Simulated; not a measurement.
Task: Excited configurations of Es I: one electron is placed in a higher orbital outside [Rn] 5f11 7s1. The ground configuration is [Rn] 5f11 7s2. Calculated with a radial shooting solver on a logarithmic mesh with Libxc functionals: scalar-relativistic Kohn-Sham, r2SCAN, spin-polarised, spherical densities, finite nucleus; open shells are filled with parallel spins first (spin-orbit coupling, left out, can overturn this in heavy ions); meta-GGA in the generalised Kohn-Sham scheme; Fermi nuclear charge, rms radius 5.85 fm (estimated from 0.836 A^(1/3) + 0.57 fm). Excitation = E - E(ground); binding = E(ion) - E, where the ion is the core of charge +1; n* = 1/sqrt(2 binding) in atomic units, and the quantum defect is n - n*.

| outer orbital | excitation (eV) | binding (eV) | n* | quantum defect | eigenvalue (eV) | <r> (bohr) |
|---|---|---|---|---|---|---|
| 7p | 2.516 | 3.612 | 1.941 | 5.059 | -1.967 | 5.513 |
| 7d | 4.770 | 1.358 | 3.165 | 3.835 | -0.689 | 12.53 |

Estimate the row for 6d.

Result: excitation (eV) 2.623; binding (eV) 3.505; n* 1.970; quantum defect 4.030; eigenvalue (eV) -0.923; <r> (bohr) 3.987. The Delta-SCF ionisation energy is 6.128 eV (NIST Atomic Spectra Database: 6.368 eV, measured). Self-interaction in the functional shifts the binding energies and quantum defects, so they are the method's values and not measured ones. Open shells are spherical and high-spin; term and fine-structure splittings are not resolved. Spin-orbit splitting is averaged out at the scalar-relativistic level.

Timing: 5 timed runs behind this took 0.32 to 1.1 s of wall time each (median 0.34 s), on one thread (processor not recorded).
